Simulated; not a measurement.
Reactions of CH₈N₂Si (`NC[SiH2]N`).

Gas-phase electronic energies from the program, PBE0-D4/def2-TZVP geometries. CBS: MP2 limit from def2 TZ/QZ plus the TZ coupled-cluster correction, frozen cores. This one scheme is used for every species. For Ga, Se outer-core shells are correlated without core-valence functions, which leaves a few kJ/mol of doubt a bond. Scalar relativity is left out up to krypton. One conformer a species, not always the lowest. Close contacts that the SMILES don't draw, and that count in the energies: S···Ga 2.77 Å in `[F][GaH][CH2]S`; Ga···S 2.62 Å in `S[CH2][GaH2]`.

| reaction | CCSD/CBS(def2) (kcal/mol) | MP2/CBS(def2) (kcal/mol) | CCSD(T)/CBS(def2) (kcal/mol) |
| --- | --- | --- | --- |
| `NC[SiH2]N` + `N[SiH2][SeH]` → `N[SiH2][SiH2][SeH]` + `NCN` | 24.8 | 26.8 | 24.4 |
| `NC[SiH2]N` + `C[NH][AlH][F]` → `N[SiH2][NH][AlH][F]` + `CCN` | -31.3 | -32.0 | -31.1 |
| `NC[SiH2]N` + `CBO` → `CBOCN` + `N[SiH3]` | 13.7 | 15.2 | 13.9 |
| `NC[SiH2]N` + `BNC` → `BN(C)CN` + `N[SiH3]` | 9.1 | 9.0 | 8.7 |
| `NC[SiH2]N` + `C#C[SiH](C)Cl` → `C#C[SiH2]CN` + `C[SiH](N)Cl` | -3.9 | -3.8 | -3.9 |
| `NC[SiH2]N` + `N[SiH](F)S` → `N[SiH2]S[SiH](N)F` + CH₃NH₂ | -19.5 | -21.3 | -20.0 |
| `NC[SiH2]N` + `C=NC(F)OC` → `C=NC(F)[SiH2]N` + `COCN` | 2.4 | 1.9 | 2.0 |
| `NC[SiH2]N` + `[SiH3][SeH]` → `N[SiH2][Se][SiH3]` + CH₃NH₂ | -20.5 | -22.4 | -20.9 |
| `NC[SiH2]N` + `[F][GaH][CH2]S` → `NC[SiH](N)F` + `S[CH2][GaH2]` | -17.1 | -17.1 | -17.0 |

Largest T1 diagnostic: 0.013, for `[F][GaH][CH2]S`.

Wall times of runs on species here (6 to 14 atoms): PBE0-D4/def2-TZVP relaxation (26 runs), 4 s to 2.7 min each on 2 to 4 threads, plus one NVIDIA H100 GPU for 3 of the runs; PBE0-D4/def2-TZVP vibrational analysis (15 runs), 15 s to 3.4 min each on 2 to 4 threads, plus one NVIDIA H100 GPU for one of the runs. They ran on various AMD EPYC, Arm Neoverse and Intel Xeon processors (where recorded). Some hosts and some GPUs were shared, and the program was a development build.
